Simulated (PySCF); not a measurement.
Unknown compound

An unknown has the formula C$_{8}$H$_{13}$FO. Its calculated NMR data are:

¹H NMR (400 MHz, computed): δ 6.29 (m, 1H), 5.72 (m, 1H), 5.56 (m, 1H), 2.29 (m, 1H), 1.22 (s, 3H), 1.06 (d, 3H), 0.89 (d, 3H).

¹³C{¹H} NMR (computed): δ 174.9 (C), 150.3 (CH), 124.5 (CH2), 56.2 (C), 37.4 (CH), 20.5 (CH3), 18.1 (CH3), 12.4 (CH3).

PySCF 2.14.0 with density-fitted response routines calculation with geometry from GFN2-xTB and σ from GIAO-PBE0/pcSseg-1; in vacuum, non-relativistic, one conformer, averaged over atoms made equivalent by symmetry, fast rotation or ring inversion.

Shifts are taken against calculated references (same method and geometry level): TMS for ¹H (σref 31.72), ¹³C (σref 186.93).

Task: Which of these isomers gave the spectra?
A. C/C(=C\C(C)(C)C)C(=O)F
B. C/C=C(/C(=O)F)C(C)(C)C
C. C=C[C@](C)(C(=O)F)C(C)C

Result: C. 

1. The formula gives 2 degrees of unsaturation (no ring in the answer).
2. 8 carbon signals for 8 carbons: no two carbons are equivalent.
3. Carbon types of the structure: 2 × C, 2 × CH, 1 × CH2, 3 × CH3, which accounts for all hydrogens.
4. δC 174.9: carbonyl carbon.
5. δC 150.3: alkene CH; the olefinic region.
6. δC 124.5: terminal =CH2 carbon; the olefinic region.
7. δC 56.2: quaternary sp3 carbon α to a carbonyl; the adjacent C=O deshields it moderately.
8. δH 5.72, 5.56: hydrogen on a terminal =CH2 carbon; olefinic region.

The others: C/C(=C\C(C)(C)C)C(=O)F would give 6 carbon signals, not 8; C/C=C(/C(=O)F)C(C)(C)C would give 6 carbon signals, not 8.

Splittings by ¹⁹F in the carbon and heteronuclear signals aren't shown, as no couplings were computed. Shifts are as computed. Against solution values, carbons near 30 ppm lie about +3 ppm off and those near 130 ppm about +5 ppm. Of 1211 compounds with measured shifts, 218 miss one by over three times the rms of a fit or turn the order of signals round; such compounds aren't used in these exercises. No couplings were computed; multiplicities are counted from neighbouring protons, with m where these are inequivalent, close in shift, in a saturated or five-membered ring or joined by F or P, and br s for small geminal =CH2 splittings.

Timing: 3 timed runs behind this (PBE0/pcSseg-1 NMR shielding; inputs of 23 atoms) took 76 s to 3.3 min of wall time each, on one thread of Intel Xeon Platinum 8259CL (where recorded). Some hosts were shared, so the times are rough.
